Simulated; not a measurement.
A made-up structure of C$_{2}$H$_{4}$SSi, closed shell:

```
8
angstrom
Si -0.3233 0.9845 -0.4232
C -0.3389 -0.7390 0.2710
C 0.7748 -1.3282 0.5978
S 2.1286 -1.9873 0.9721
H -0.9449 0.9966 -1.7735
H -1.1017 1.8970 0.4551
H 3.2171 -2.8026 0.9648
H -1.2780 -1.2687 0.4104
```

It is relaxed with PBE-D4/def2-SVP and then PBE0-D4/def2-TZVP. Atoms count as bonded within 1.22 times the sum of their covalent radii (H–H: 0.88 Å). The end point is not checked to be a true minimum.

Q: Does its bonding change? (Judge from chemistry; the calculation decides.)

A: The calculation gives: No: no bond forms or breaks.

Where it ends: The first stage lowers the energy by 3.54 eV in 18 steps. It ends as C₂H₄SSi ([SiH2][CH][C][SH]):
Si1  (-0.388, 0.769, -0.292)
C2  (-0.272, -0.570, 0.897)
C3  (0.592, -1.605, 0.769)
S4  (2.207, -1.389, 0.438)
H5  (0.293, 0.527, -1.589)
H6  (-1.767, 1.289, -0.503)
H7  (2.542, -2.657, 0.121)
H8  (-1.073, -0.612, 1.633)
(Å)

Labels in which every atom is bracketed show which atoms are joined, not bond orders.

For scale, one of the runs: PBE0-D4/def2-TZVP relaxation, 160 basis functions, launched by `dft run in.yaml --threads 2 --pin off --events-out ev --progress --plain --max-ram 4352MiB`. Hardware: 2 CPU threads of an Intel Xeon 6975P-C, shared host. Wall time about 36 s.
